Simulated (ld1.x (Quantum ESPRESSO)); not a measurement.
tungsten (W) ultrasoft: all-electron and pseudo phase curves

tungsten, ultrasoft, made with ld1.x (Quantum ESPRESSO) 7.5 (LDA (PZ), scalar-relativistic). Core [Kr] 4d10 4f14, reference 5s2 5p6 5d4 6s2 6p0. Waves: 5s (bound): rcut 1.40, rcutus 1.75 bohr; 6s (bound): rcut 1.40, rcutus 1.75 bohr; 5p (bound): rcut 1.65, rcutus 2.10 bohr; 6p (bound, empty): rcut 1.65, rcutus 2.10 bohr; 5d (bound): rcut 1.40, rcutus 1.75 bohr; 5d channel at 0.35 Ry: rcut 1.40, rcutus 1.75 bohr. Local part: all-electron potential smoothed inside 1.55 bohr (lloc = -1). Core correction: a·sin(br)/r model core inside 1.40 bohr. Augmentation charge: built from norm-conserving waves at rcut, not smoothed further.

The phase is arctan(r·u′/u) with u = r·R(r), unwrapped; energies in Ry, scanned from -8 to 5 Ry. A pole is an energy at which the radial function vanishes at the test radius. The pseudo phase is shifted by a multiple of π to meet the all-electron one at the reference energy, and phase errors are pseudo minus all-electron; the curves can meet again beyond the range given. Levels narrower than the energy grid can be missing from the lists of poles.

For each channel, where are the poles, and over which energies does the pseudopotential scatter like the atom?

```csv
channel,radius (bohr),reference energy (Ry),"poles, all-electron","poles, pseudo",unbroken range about the reference energy with phases within 0.05 rad,phase error 1 Ry above the reference energy (rad)
s,2.29,-0.43,"-5.74, 4.24","-5.80, -1.45",not even at the reference energy,+1.115
p,2.29,-0.11,-2.92,"-2.96, 1.55",not even at the reference energy,+0.208
d,2.29,-0.34,0.81,0.73,not even at the reference energy,-0.019
```

A Bessel basis up to 400 Ry misses an occupied level by 1.51 Ry, so cutoffs and ghosts were not judged. Its overlap operator is not positive definite in a basis up to 400 Ry (lowest eigenvalue p -0.16), so the file is unfit for use: the generalised eigenproblem breaks down once the basis is large enough, and its test numbers describe a broken file. The potential misses its own reference levels by up to 1.3 eV, so it is not fit for use.

Phases in the s channel:

| E (Ry) | all-electron | pseudo |
| --- | --- | --- |
| -8.00 | 1.389 | 4.530 |
| -7.76 | 1.385 | 4.524 |
| -7.52 | 1.379 | 4.518 |
| -7.28 | 1.372 | 4.511 |
| -7.04 | 1.363 | 4.501 |
| -6.80 | 1.351 | 4.488 |
| -6.56 | 1.333 | 4.467 |
| -6.32 | 1.298 | 4.423 |
| -6.08 | 1.180 | 4.212 |
| -5.84 | -1.309 | 1.632 |
| -5.60 | -1.664 | 1.459 |
| -5.36 | -1.718 | 1.417 |
| -5.12 | -1.743 | 1.395 |
| -4.88 | -1.759 | 1.379 |
| -4.64 | -1.772 | 1.366 |
| -4.40 | -1.784 | 1.354 |
| -4.16 | -1.796 | 1.342 |
| -3.92 | -1.808 | 1.329 |
| -3.68 | -1.820 | 1.316 |
| -3.44 | -1.833 | 1.301 |
| -3.20 | -1.848 | 1.284 |
| -2.96 | -1.864 | 1.264 |
| -2.72 | -1.882 | 1.238 |
| -2.48 | -1.903 | 1.204 |
| -2.24 | -1.928 | 1.153 |
| -2.00 | -1.957 | 1.051 |
| -1.76 | -1.993 | 0.656 |
| -1.52 | -2.037 | -1.394 |
| -1.28 | -2.094 | -1.755 |
| -1.04 | -2.168 | -1.869 |
| -0.80 | -2.270 | -1.947 |
| -0.56 | -2.413 | -2.022 |
| -0.32 | -2.620 | -2.106 |
| -0.08 | -2.912 | -2.212 |
| 0.16 | -3.276 | -2.352 |
| 0.40 | -3.635 | -2.547 |
| 0.64 | -3.916 | -2.815 |
| 0.88 | -4.114 | -3.153 |
| 1.12 | -4.252 | -3.502 |
| 1.36 | -4.350 | -3.794 |
| 1.60 | -4.423 | -4.007 |
| 1.84 | -4.478 | -4.158 |
| 2.08 | -4.522 | -4.267 |
| 2.32 | -4.557 | -4.347 |
| 2.56 | -4.587 | -4.408 |
| 2.80 | -4.612 | -4.456 |
| 3.04 | -4.634 | -4.495 |
| 3.28 | -4.653 | -4.527 |
| 3.52 | -4.670 | -4.554 |
| 3.76 | -4.685 | -4.577 |
| 4.00 | -4.699 | -4.597 |
| 4.24 | -4.712 | -4.614 |
| 4.48 | -4.725 | -4.629 |
| 4.72 | -4.737 | -4.643 |
| 4.96 | -4.748 | -4.656 |

Time and hardware: the calculation behind this took 3.1 s of wall time on one thread (processor not recorded).
